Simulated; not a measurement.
Isolated molecules relaxed with PBE0-D4/def2-TZVP; ΔE leaves out vibrations. CCSD(T)/CBS adds triple-zeta CCSD(T) − MP2 to the extrapolated MP2 energy (def2 sets, frozen cores). Functionals use def2-TZVPP. HSE06 is defined as in plane-wave codes. For Ge outer-core shells are correlated without core-valence functions, which leaves a few kJ/mol of doubt a bond. Scalar relativity is left out up to krypton. One conformer a species, not always the lowest.

Reaction (ligand exchange at a Ge–C bond): `C[CH](F)[GeH3]` + `C=CCN` → `C=CC[NH][GeH3]` + `CCF`

`C[CH](F)[GeH3]`:

```xyz
11

C     0.735    1.214   -0.263
C     0.372    0.040    0.609
F    -0.192    0.510    1.797
Ge   -0.923   -1.208   -0.227
H    -0.152    1.786   -0.546
H     1.423    1.882    0.262
H     1.225    0.867   -1.176
H     1.271   -0.519    0.890
H    -1.295   -2.316    0.768
H    -0.283   -1.834   -1.479
H    -2.180   -0.423   -0.636
```

`C=CCN`:

```xyz
11

C    -1.106    1.193   -0.904
C    -0.762    0.249   -0.041
C     0.632   -0.032    0.410
N     0.985   -1.428    0.167
H    -2.141    1.364   -1.178
H    -0.362    1.832   -1.369
H    -1.538   -0.376    0.400
H     0.717    0.258    1.471
H     1.326    0.603   -0.149
H     1.908   -1.624    0.536
H     0.342   -2.040    0.656
```

`C=CC[NH][GeH3]`:

```xyz
14

C    -2.176    1.375    0.809
C    -1.478    0.251    0.727
C    -0.004    0.192    0.495
N     0.297   -0.599   -0.687
Ge    2.038   -1.113   -0.982
H    -3.247    1.370    0.975
H    -1.695    2.344    0.719
H    -1.978   -0.712    0.804
H     0.471   -0.299    1.354
H     0.397    1.217    0.459
H    -0.156   -0.214   -1.505
H     3.022    0.080   -1.060
H     2.062   -1.886   -2.308
H     2.446   -2.006    0.201
```

`CCF`:

Z-matrix (Å, degrees):
```
C
C 1 1.504
H 1 1.092 2 110.8
H 1 1.093 2 109.9 3 119.7
H 1 1.091 2 110.8 3 -120.6
F 2 1.386 1 110.1 3 60.3
H 2 1.094 1 111.6 3 179.4
H 2 1.094 1 111.6 3 -58.8
```

```
         level  ΔE (kJ/mol)  difference from CCSD(T)/CBS
        PBE-D4        -32.8                          5.2
       ωB97X-V        -38.5                         -0.5
        B2PLYP        -41.3                         -3.3
      PBE-QIDH        -41.4                         -3.4
        r2SCAN        -36.3                          1.7
         HSE06        -36.1                          1.9
         BHLYP        -43.5                         -5.5
MP2/def2-TZVPP        -43.8                         -5.8
MP2/def2-QZVPP        -42.6                         -4.6
 MP2/CBS(def2)        -41.5                         -3.5
   CCSD(T)/CBS        -38.0                            0
```

Largest T1 diagnostic among the species: 0.011.

From BLYP to BHLYP (50 % exact exchange), in def2-TZVPP and without D4, ΔE moves by −7.7 kJ/mol. In def2-TZVPP, CCSD(T) changes the Hartree–Fock value by +11.4 kJ/mol (the triples alone add +0.8 kJ/mol) and MP2 changes it by +7.9 kJ/mol.

CCSD(T)/CBS has its own doubt, a few kJ/mol and more with outer-core shells, so smaller differences from it don't rank the levels.

Wall-clock times of runs on species here (8 to 14 atoms): PBE-D4/def2-TZVPP single point (4 runs), 1.6 to 4 s each; PBE0-D4/def2-TZVPP single point (4 runs), 1.6 to 4.9 s each; wB97X-V/def2-TZVPP single point (4 runs), 4.9 to 11 s each; MP2/def2-QZVPP single point (4 runs), 10 to 45 s each; PBE0-D4/def2-TZVP vibrational analysis (4 runs), 30 s to 4.9 min each; CCSD(T)/def2-TZVPP single point (4 runs), 9.5 s to 5.5 min each. They ran on 2 to 4 threads of Arm Neoverse V2 or Intel Xeon Platinum 8259CL (where recorded). Some hosts were shared with other jobs. The program was a development build.
